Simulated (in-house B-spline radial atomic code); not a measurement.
# Cf6+: [Ne] 3s1 3p6 3d10 4s2 4p6 4d10 4f14 5s2 (5p1/2)1 (5p3/2)4 5d10 5f8 6s2 6p6 (with a hole in an inner shell)

Level of theory: Dirac-Hartree-Fock, average of the jj configuration, Fermi nucleus of rms radius 5.84348 fm; calculated with a radial B-spline atomic code at the basis-set limit.

Screening seen three ways: the hydrogenic charge with the same mean radius, Z_r = [3n² - l(l+1)]/(2<r>), the one with the same energy, Z_e = n√(-2ε), and Slater's rules. Values are occupation-weighted means over j. An effective charge above Z reflects the relativistic contraction of the inner shells.

```csv
shell,electrons,ε (eV),<r> (bohr),Z_r,Z_e,Slater
1s,2,-136240,0.0124,120.97,100.07,97.70
2s,2,-26442,0.05115,117.30,88.17,93.85
2p,6,-22032,0.04839,103.32,80.48,93.85
3s,1,-7030.2,0.1335,101.11,68.19,87.10
3p,6,-5765.6,0.1377,90.75,61.76,87.10
3d,10,-4580.8,0.1274,82.45,55.05,77.85
4s,2,-1985.3,0.2866,83.75,48.32,71.10
4p,6,-1567,0.308,74.66,42.93,71.10
4d,10,-1114.6,0.32,65.63,36.20,59.85
4f,14,-683.8,0.3093,58.20,28.36,48.45
5s,2,-539.01,0.5853,64.07,31.47,41.70
5p,5,-390.13,0.6619,55.14,26.77,41.70
5d,10,-240.55,0.7511,45.93,21.02,28.85
6s,2,-148.01,1.234,43.75,19.79,15.30
6p,6,-106.3,1.441,36.77,16.77,15.30
5f,8,-99.148,0.9638,32.68,13.50,19.55
```

The least bound orbital is 5f7/2 at -98.46 eV, while the most diffuse is 6p3/2 (<r> = 1.5 bohr against 0.9698 bohr): energy order and size order differ. The part-filled 3s shell lies below the filled 6p shell in orbital energy.

For the 1s electron the small component carries 14.8 % of the norm, the zero-frequency Breit interaction raises the level by 635.1 eV, self-energy by 455.3 eV, and vacuum polarisation lowers it by 125.2 eV.

The run behind this needed 1.6 s on one thread (processor not recorded).
